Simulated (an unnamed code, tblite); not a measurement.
Removing and adding an electron: fac-CrBr3(py)3 (C₁₅H₁₅Br₃CrN₃). Charge 0, multiplicity 4. Geometry: PBE-D4/def2-SVP. The unnamed code, gas phase; energy differences of separate SCF runs; the oxidised species is a quintet (the triplet lies 0.05 eV higher at PBE0-D4/def2-TZVP); the reduced species is a triplet (the quintet lies 0.25 eV higher at PBE0-D4/def2-TZVP).

Cartesian coordinates in Å:
```
Cr 0.666 -0.862 1.472
Br 2.868 -0.473 2.445
N -1.210 -1.080 0.458
C -1.514 -0.360 -0.643
C -2.725 -0.504 -1.330
C -3.660 -1.436 -0.856
C -3.344 -2.180 0.289
C -2.111 -1.977 0.920
H -0.753 0.359 -0.981
H -2.921 0.108 -2.222
H -4.621 -1.578 -1.373
H -4.043 -2.922 0.701
H -1.807 -2.531 1.821
Br -0.529 -0.792 3.604
N 1.568 -0.953 -0.512
C 2.622 -0.190 -0.869
C 3.220 -0.267 -2.133
C 2.719 -1.181 -3.068
C 1.640 -1.993 -2.690
C 1.100 -1.853 -1.408
H 3.030 0.460 -0.082
H 4.080 0.378 -2.363
H 3.171 -1.272 -4.067
H 1.221 -2.746 -3.373
H 0.292 -2.508 -1.053
Br 0.873 -3.298 1.525
N 0.315 1.296 1.387
C -0.941 1.763 1.579
C -1.247 3.127 1.594
C -0.214 4.059 1.421
C 1.090 3.579 1.251
C 1.311 2.196 1.247
H -1.712 1.005 1.772
H -2.286 3.444 1.760
H -0.421 5.140 1.438
H 1.945 4.262 1.139
H 2.327 1.777 1.201
```

The xTB rows come from tblite. Single mean-field runs in def2-TZVP are fitted with def2-universal-jkfit. HOMO above LUMO, or a gap near zero within one spin, warns that the state may not be the lowest or that an electron is smeared out. The order of the spin states hangs on the level: the triplet lies 0.26 eV below the quintet at PBE-D4/def2-TZVP, but 0.05 eV above it at PBE0-D4/def2-TZVP. The triplet is doubtful at PBE0-D4/def2-TZVP (⟨S²⟩ 3.05, where a pure state has 2.00).

```csv
level,−HOMO (eV),vertical IE (eV),−LUMO (eV),vertical EA (eV),HOMO–LUMO gap (eV),IE − EA (eV),remarks
GFN1-xTB,–,12.40,–,7.12,–,5.29,–
GFN2-xTB,–,12.12,–,7.26,–,4.86,–
PBE-D4/def2-TZVP,5.04,7.20,3.09,–,1.95,–,"gap within one spin near zero (+1 quintet), lower spin may lie lower (+1 quintet)"
r2SCAN-D4/def2-TZVP,5.25,7.37,2.97,–,2.28,–,gap within one spin near zero (+1 quintet)
PBE0-D4/def2-TZVP,6.09,7.56,2.22,–,3.87,–,–
```

Run but left out: PBE-D4/def2-TZVP, r2SCAN-D4/def2-TZVP, PBE0-D4/def2-TZVP (charge -1 triplet: ⟨S²⟩ 2.58 to 2.83, where a pure state has 2.00).   HOMO and LUMO are the levels of the spin that leaves or enters (xTB has no such levels and no spin-polarisation term). Other spin states of the ions may lie lower, which would lower the ionisation energy or raise the affinity. Raw xTB energy differences between charge states are shifted by several eV; the methods need an empirical correction for them.

Wall times with 37 atoms in the input: PBE-D4/def2-TZVP single point in the unnamed code (2 runs), 20 to 25 s each on one NVIDIA H100 GPU, with 2 threads; r2SCAN-D4/def2-TZVP single point in the unnamed code (2 runs), 27 to 33 s each on one NVIDIA H100 GPU, with 2 threads; PBE0-D4/def2-TZVP single point in the unnamed code (2 runs), 33 to 41 s each on one NVIDIA H100 GPU, with 2 threads. They ran on 2 threads of AMD EPYC 7R13, plus one NVIDIA H100 GPU. Each time covers all that its run computed. The hosts and some GPUs were shared, so the times are rough. The unnamed code was a development build.
